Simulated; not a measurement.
`C=C/C=C/C=C/C=C/C=C/C=C` with charge +1. The state is a doublet with charge 1. Geometry r2SCAN-D4/def2-SVP, that of the neutral singlet; atoms count from 1.

| atom | x (Å) | y (Å) | z (Å) |
| --- | --- | --- | --- |
| C1 | 2.9428 | -6.0924 | -0.5621 |
| C2 | 2.1837 | -5.1566 | 0.0496 |
| C3 | 1.9274 | -3.8421 | -0.4779 |
| C4 | 1.1585 | -2.9006 | 0.1472 |
| C5 | 0.9005 | -1.5947 | -0.3706 |
| C6 | 0.1290 | -0.6520 | 0.2584 |
| C7 | -0.1294 | 0.6518 | -0.2581 |
| C8 | -0.9005 | 1.5947 | 0.3709 |
| C9 | -1.1589 | 2.9004 | -0.1474 |
| C10 | -1.9272 | 3.8423 | 0.4778 |
| C11 | -2.1837 | 5.1566 | -0.0499 |
| C12 | -2.9418 | 6.0928 | 0.5625 |
| H13 | 3.4203 | -5.8907 | -1.5273 |
| H14 | 3.1047 | -7.0782 | -0.1188 |
| H15 | 1.7200 | -5.3938 | 1.0169 |
| H16 | 2.3849 | -3.5917 | -1.4450 |
| H17 | 0.7029 | -3.1549 | 1.1145 |
| H18 | 1.3550 | -1.3386 | -1.3375 |
| H19 | -0.3254 | -0.9086 | 1.2254 |
| H20 | 0.3245 | 0.9082 | -1.2254 |
| H21 | -1.3545 | 1.3391 | 1.3382 |
| H22 | -0.7040 | 3.1540 | -1.1152 |
| H23 | -2.3839 | 3.5923 | 1.4454 |
| H24 | -1.7214 | 5.3933 | -1.0179 |
| H25 | -3.1055 | 7.0778 | 0.1182 |
| H26 | -3.4181 | 5.8916 | 1.5283 |

Question: Estimate the Mulliken populations from the PBE0/def2-TZVP orbitals of the program.

Answer: 
```csv
atom,charge (e),spin (α − β)
C1,-0.20,0.28
C2,-0.12,-0.11
C3,-0.01,0.23
C4,-0.11,-0.05
C5,-0.05,0.15
C6,-0.08,0.04
C7,-0.08,0.04
C8,-0.05,0.15
C9,-0.11,-0.05
C10,-0.01,0.23
C11,-0.12,-0.11
C12,-0.20,0.28
H13,0.16,-0.01
H14,0.18,-0.01
H15,0.15,0.00
H16,0.15,-0.01
H17,0.14,0.00
H18,0.15,-0.01
H19,0.14,0.00
H20,0.14,0.00
H21,0.15,-0.01
H22,0.14,0.00
H23,0.15,-0.01
H24,0.15,0.00
H25,0.18,-0.01
H26,0.16,-0.01
```
Mulliken values depend strongly on the basis.

Question: Where does the spin sit?

Answer: Summed by element: C 1.07, H -0.07, of 1 unpaired in all. Largest on single atoms: C1 0.28, C12 0.28, C3 0.23.

Question: And the Mayer bond orders between heavy atoms (over 0.3)?

Answer: C1–C2 1.70 (1.35 Å); C2–C3 1.16 (1.44 Å); C3–C4 1.49 (1.37 Å); C4–C5 1.25 (1.43 Å); C5–C6 1.43 (1.37 Å); C6–C7 1.27 (1.43 Å); C7–C8 1.43 (1.37 Å); C8–C9 1.25 (1.43 Å); C9–C10 1.49 (1.37 Å); C10–C11 1.16 (1.44 Å); C11–C12 1.70 (1.35 Å).
